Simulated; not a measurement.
Ionisation ladder of lanthanum, from La to La21+. Each ion is in the ground configuration listed by NIST, and IE = E(next ion) - E(this ion). Calculated with a radial shooting solver on a logarithmic mesh with Libxc functionals: Dirac Kohn-Sham, PBE, spin-unpolarised, spherical densities, finite nucleus; open shells fill j = l - 1/2 first; Fermi nuclear charge, rms radius 4.855 fm.

species      configuration  E (hartree)  IE, Delta-SCF (eV)  IE, NIST (eV)       kind  error (eV)
La            [Xe] 5d1 6s2   -8497.1360               5.919          5.577       exp.      +0.343
La+               [Xe] 5d2   -8496.9185              10.899         11.185       exp.      -0.286
La2+              [Xe] 5d1   -8496.5180              19.084         19.177       exp.      -0.093
La3+                  [Xe]   -8495.8166              49.942           50.0  semi-emp.      -0.008
La4+     [Kr] 4d10 5s2 5p5   -8493.9813              62.348             62  semi-emp.      +0.748
La5+     [Kr] 4d10 5s2 5p4   -8491.6900              75.231             74     theory      +1.231
La6+     [Kr] 4d10 5s2 5p3   -8488.9254              88.533             88     theory      +0.533
La7+     [Kr] 4d10 5s2 5p2   -8485.6719              105.90            105     theory        +0.9
La8+     [Kr] 4d10 5s2 5p1   -8481.7802              120.36            119     theory        +1.4
La9+         [Kr] 4d10 5s2   -8477.3569              153.60            151  semi-emp.        +2.2
La10+        [Kr] 4d10 5s1   -8471.7123              169.80          168.8  semi-emp.        +1.0
La11+            [Kr] 4d10   -8465.4724              276.25            275     theory        +1.2
La12+             [Kr] 4d9   -8455.3205              305.35            303     theory        +2.3
La13+             [Kr] 4d8   -8444.0993              335.18            332     theory        +3.2
La14+             [Kr] 4d7   -8431.7817              365.72            364     theory        +1.7
La15+             [Kr] 4d6   -8418.3418              396.95            393     theory        +4.0
La16+             [Kr] 4d5   -8403.7540              428.86            431     theory        -2.1
La17+             [Kr] 4d4   -8387.9939              465.44            464     theory        +1.4
La18+             [Kr] 4d3   -8370.8893              498.91            498     theory        +0.9
La19+             [Kr] 4d2   -8352.5548              533.00            533     theory        0.0
La20+             [Kr] 4d1   -8332.9673              567.71            566     theory        +1.7
La21+                 [Kr]   -8312.1045              698.19            696     theory        +2.2

Reference values: NIST Atomic Spectra Database (exp. = measured, semi-emp. = semi-empirical, theory = theoretical value adopted there). Errors are taken from the NIST values before rounding. The ionisation energy per charge of the ion left behind rises most, in proportion, at La3+ ([Xe]), from 6.361 to 12.486 eV. Against the entries that are not theoretical the mean signed error is +0.9 % and the largest +6.1 %. Spin polarisation and multiplet splitting are left out, so open shells lie too high by an amount that depends on their filling.

Beside tabulated values, note that spin-unpolarised runs miss the spin-polarisation part of the exchange energy of open shells.

Run times: 23 timed runs behind this took 0.09 to 0.13 s of wall time each (median 0.11 s), on one thread (processor not recorded).
